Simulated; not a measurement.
Calculated with an electronic-structure code (gas phase, PBE0-D4/def2-TZVP geometries, no zero-point term in ΔE). CCSD(T)/CBS adds triple-zeta CCSD(T) − MP2 to the extrapolated MP2 energy (def2 sets, frozen cores). This one scheme is used for every species. Functionals use def2-TZVPP. B3LYP here is the variant with VWN-RPA as its local correlation; programs differ in this. Each species was taken in one conformer, which may not be the lowest.

`C[SiH2]C(=O)O` + `N[SiH2]F` → `C[SiH2]N[SiH2]F` + `O=CO`  (ligand exchange at the Si–C bond)

```csv
level,ΔE (kJ/mol)
r2SCAN-D4,-63.6
B3LYP-D4,-65.5
CCSD(T)/def2-TZVPP,-68.9
HF/def2-QZVPP,-78.1
```

Problem. What does CCSD(T)/CBS give? (Best estimate.)

Solution. The calculation gave: -67.1 kJ/mol. The listed levels differ from it by 3.5, 1.6, -1.8, -11.0 kJ/mol.

Largest T1 diagnostic among the species: 0.016.

From PBE to PBE0 (25 % exact exchange), in def2-TZVPP and without D4, ΔE moves by −6.8 kJ/mol. The D4 term adds −3.6 kJ/mol with B3LYP and −2.1 kJ/mol with PBE0; it sums over pairs of atoms, weighted by their polarisabilities, and B3LYP, whose exchange is more repulsive, gets the larger term.

CCSD(T)/CBS has its own doubt, a few kJ/mol and more with outer-core shells, so smaller differences from it don't rank the levels.

Wall-clock times of runs on species here (5 to 13 atoms): PBE0-D4/def2-TZVPP single point (4 runs), 1.6 to 3.9 s each on 2 to 4 threads; CCSD(T)/def2-QZVPP single point, 8 min on 2 threads. They ran on AMD EPYC or Arm Neoverse V1 (where recorded). Some hosts were shared with other jobs. The program was a development build.
